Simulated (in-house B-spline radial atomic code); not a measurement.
# Ra⁴⁺: [Ar] 3d10 4s2 (4p1/2)2 (4p3/2)3 (4d3/2)4 (4d5/2)5 4f14 5s2 5p6 5d10 6s2 6p6 (with a hole in an inner shell)

All numbers are computed (Dirac-Kohn-Sham B3LYP, spherical fractional occupations; Fermi nucleus of rms radius 5.7211 fm) with an all-electron radial atomic-structure program (B-spline basis), not measured.

Screening seen three ways: the hydrogenic charge with the same mean radius, Z_r = [3n² - l(l+1)]/(2<r>), the one with the same energy, Z_e = n√(-2ε), and Slater's rules. Values are occupation-weighted means over j. An effective charge above Z reflects the relativistic contraction of the inner shells.

| shell | electrons | ε (eV) | <r> (bohr) | Z_r | Z_e | Slater |
| --- | --- | --- | --- | --- | --- | --- |
| 1s | 2 | -104160 | 0.01457 | 102.96 | 87.50 | 87.70 |
| 2s | 2 | -19249 | 0.06045 | 99.25 | 75.23 | 83.85 |
| 2p | 6 | -16494 | 0.05567 | 89.82 | 69.64 | 83.85 |
| 3s | 2 | -4863.1 | 0.1571 | 85.92 | 56.72 | 76.75 |
| 3p | 6 | -4072.9 | 0.1596 | 78.33 | 51.91 | 76.75 |
| 3d | 10 | -3230.3 | 0.1462 | 71.83 | 46.23 | 66.85 |
| 4s | 2 | -1265.5 | 0.3421 | 70.16 | 38.58 | 60.60 |
| 4p | 5 | -1011.6 | 0.3618 | 63.57 | 34.49 | 60.60 |
| 4d | 9 | -687.99 | 0.3796 | 55.33 | 28.44 | 50.20 |
| 4f | 14 | -364.4 | 0.3792 | 47.47 | 20.70 | 39.45 |
| 5s | 2 | -310.87 | 0.7161 | 52.37 | 23.90 | 32.05 |
| 5p | 6 | -226.82 | 0.7966 | 45.82 | 20.42 | 32.05 |
| 5d | 10 | -125.61 | 0.9411 | 36.66 | 15.19 | 18.85 |
| 6s | 2 | -78.525 | 1.554 | 34.76 | 14.41 | 12.25 |
| 6p | 6 | -56.224 | 1.828 | 28.99 | 12.20 | 12.25 |

The least bound orbital is 6p3/2 at -53.57 eV, and it is also the most diffuse (<r> = 1.888 bohr). The part-filled 4p shell lies below the filled 6p shell in orbital energy.

For the 1s electron the small component carries 11.5 % of the norm, the zero-frequency Breit interaction raises the level by 437.6 eV, self-energy by 293.2 eV, and vacuum polarisation lowers it by 68.61 eV.

Caution: exact exchange at fractional occupations of open shells leaves self-interaction of up to several eV.

The calculation behind this took 1.2 s of wall time on one thread (processor not recorded).
